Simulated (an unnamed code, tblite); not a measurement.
Spin states of Mo(C6H5CCH)(CO)3 (C11H6MoO3), formally d⁶, each relaxed with PBE-D4/def2-SVP in the unnamed code. Electronic energies in the gas phase.

In the def2 sets Mo takes a core potential; there is no spin–orbit coupling. The xTB rows come from tblite. Correlated methods freeze 14 core orbitals; core or outer-core shells of Mo are correlated, in sets that lack core-valence functions. Single mean-field runs in def2-TZVP are fitted with def2-universal-jkfit.

Singlet geometry:

```xyz
21

Mo    0.658    0.672   -0.032
C    -0.860   -1.150   -0.237
C    -0.920   -2.151   -1.252
C    -1.006   -3.022   -2.109
C    -0.069   -1.335    0.944
C    -0.056   -0.346    1.981
C    -0.782    0.860    1.818
C    -1.573    1.073    0.638
C    -1.587    0.098   -0.388
H    -1.065   -3.781   -2.877
H     0.515   -2.259    1.053
H     0.552   -0.510    2.881
H    -0.744    1.634    2.597
H    -2.133    2.009    0.512
H    -2.167    0.264   -1.306
C     2.549    0.124    0.106
O     3.659   -0.226    0.206
C     1.287    2.526    0.198
O     1.636    3.629    0.357
C     0.974    0.892   -1.969
O     1.132    0.999   -3.120
```

Triplet geometry:

```tsv
atom	x (Å)	y (Å)	z (Å)
Mo1	0.037	-0.366	1.087
C2	0.355	0.431	-1.559
C3	1.339	1.087	-2.303
C4	2.221	1.674	-2.940
C5	0.347	-1.000	-1.360
C6	-0.747	-1.663	-0.759
C7	-1.842	-0.913	-0.188
C8	-1.754	0.510	-0.194
C9	-0.604	1.160	-0.709
H10	2.977	2.187	-3.517
H11	1.168	-1.599	-1.781
H12	-0.753	-2.761	-0.697
H13	-2.726	-1.423	0.215
H14	-2.545	1.102	0.291
H15	-0.530	2.254	-0.644
C16	-0.308	-1.670	2.544
O17	-0.558	-2.366	3.448
C18	-0.375	0.900	2.532
O19	-0.638	1.659	3.378
C20	1.923	0.233	1.453
O21	3.012	0.564	1.703
```

Run but left out: MP2/def2-TZVP (triplet: ⟨S²⟩ 2.28, where a pure state has 2.00).

Only these spin states were relaxed. A quintet, which d6 allows, wasn't run and may lie lower. The triplet has other bonds than the singlet, so the gap mixes isomer and spin.

```
             level  triplet − singlet (kJ/mol)  lowest of these                                                                            remarks
          GFN2-xTB                       233.4          singlet                                                                                  –
      HF/def2-TZVP                       114.5          singlet  spin-contaminated (⟨S²⟩ 2.28) (triplet), test for broken spin undecided (singlet)
  B97M-V/def2-TZVP                       198.1          singlet                                                                                  –
 PBE0-D4/def2-TZVP                       200.5          singlet                                                                                  –
BHLYP-D4/def2-TZVP                       185.5          singlet                                                                                  –
```

Task: Estimate the rows for GFN1-xTB, PBE-D4/def2-TZVP, r2SCAN-D4/def2-TZVP, ωB97M-V/def2-TZVP, RPA@PBE/def2-TZVP.

Result: 
```tsv
level	triplet − singlet (kJ/mol)	lowest of these
GFN1-xTB	216.4	singlet
PBE-D4/def2-TZVP	201.3	singlet
r2SCAN-D4/def2-TZVP	195.1	singlet
ωB97M-V/def2-TZVP	203.1	singlet
RPA@PBE/def2-TZVP	212.6	singlet
```

The xTB methods have no spin-polarisation term.

Task: How do the metal–ligand distances follow the spin state?

Result: 
```csv
state,donor atoms,mean metal–ligand distance (Å),range (Å),Mulliken spin on the metal (PBE0)
singlet,9,2.230,1.97–2.38,0
triplet,9,2.314,1.96–2.78,0.98
```

⟨S²⟩ at PBE0-D4/def2-TZVP: singlet 0.00 (pure 0.00), triplet 2.03 (pure 2.00).

Timing (inputs of 21 atoms), wall time on AMD EPYC 7R13: PBE0-D4/def2-TZVP single point in the unnamed code (2 runs), 2.6 to 7.5 s each on one NVIDIA H100 GPU, with 2 threads; MP2/def2-TZVP single point in the unnamed code (2 runs), 4.7 to 5.5 s each on one NVIDIA H100 GPU, with 2 threads; r2SCAN-D4/def2-TZVP single point in the unnamed code (2 runs), 6 to 7 s each on one NVIDIA H100 GPU, with 2 threads; B97M-V/def2-TZVP single point in the unnamed code (2 runs), 8.5 to 11 s each on one NVIDIA H100 GPU, with 2 threads; PBE-D4/def2-SVP relaxation in the unnamed code (2 runs), 11 s to 1.9 min each on one NVIDIA H100 GPU, with 2 threads. Each time covers all that its run computed. The hosts and some GPUs were shared with other jobs. The unnamed code was a development build.
